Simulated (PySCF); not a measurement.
All of these have the formula C3H3Cl2FSi. Theory: PySCF 2.14.0, density-fitted response routines, TDDFT B3LYP/def2-SVPD, vertical, gas phase, core orbitals frozen in the response. Geometries: GFN2-xTB; one conformer of each isolated species. Triplets are in the Tamm–Dancoff approximation.

A. `C#C[Si@H](F)C(Cl)Cl`
B. `F[C@@H]1C=C1[SiH](Cl)Cl`
C. `FC(Cl)(Cl)C#C[SiH3]`
D. `C(#C[Si](Cl)(F)Cl)C`

Lowest singlet levels (six at most, fewer where fewer were computed) with oscillator strengths:

1. 5.41 eV (f 0.000); 5.59 eV (f 0.005); 5.65 eV (f 0.000); 6.25 eV (f 0.017); 6.27 eV (f 0.047); 6.44 eV (f 0.159); T1 4.63 eV
2. 5.14 eV (f 0.000); 6.23 eV (f 0.083); 6.71 eV (f 0.040); 6.86 eV (f 0.017); 6.99 eV (f 0.004); 7.08 eV (f 0.119); T1 4.38 eV
3. 5.81 eV (f 0.001); 6.02 eV (f 0.010); 6.12 eV (f 0.000); 6.22 eV (f 0.016); 6.29 eV (f 0.010); 6.61 eV (f 0.018); T1 4.94 eV
4. 5.83 eV (f 0.000); 6.03 eV (f 0.001); 6.09 eV (f 0.000); 7.23 eV (f 0.003); 7.28 eV (f 0.029); 7.46 eV (f 0.107); T1 4.93 eV

Question: Which spectrum belongs to which structure?

Answer: 1 = C, 2 = B, 3 = A, 4 = D.
- A: S1 at 5.81 eV, HOMO→LUMO (65%), HOMO-2→LUMO (15%), HOMO-3→LUMO (11%); Löwdin shares by element: HOMO chlorine 56%, carbon 18% or more, silicon 8% (atoms not listed hold the other 19%); LUMO carbon 46% or more, silicon 22%, chlorine 7% or more (atoms not listed hold the other 25%); HOMO -8.19 and LUMO -1.28 eV.
- B: S1 at 5.14 eV, HOMO→LUMO (98%); Löwdin shares by element: HOMO carbon 58%, fluorine 20% (atoms not listed hold the other 22%); LUMO carbon 62% or more, silicon 14%, chlorine 8% or more (atoms not listed hold the other 16%); HOMO -8.16 and LUMO -1.70 eV.
- C: S1 at 5.41 eV, HOMO→LUMO (90%); Löwdin shares by element: HOMO carbon 58% or more, chlorine 33%; LUMO carbon 36% or more, chlorine 35% (atoms not listed hold the other 30%); HOMO -8.36 and LUMO -1.62 eV.
- D: S1 at 5.83 eV, HOMO→LUMO (87%), HOMO-1→LUMO+1 (9%); Löwdin shares by element: HOMO carbon 84%, chlorine 5% or more; LUMO carbon 44% or more, silicon 21%, chlorine 11% or more (atoms not listed hold the other 24%); HOMO -8.13 and LUMO -0.82 eV.
A and D have S1 within 0.02 eV of each other; their strongest listed levels stand at 6.61 eV (f 0.018) and 7.46 eV (f 0.107).

Time and hardware: 4 timed runs behind this (TDDFT B3LYP/def2-SVPD; inputs of 10 atoms) took 31 to 38 s of wall time each, on one thread of Arm Neoverse V1 or Arm Neoverse V2. The hosts were shared with other jobs.
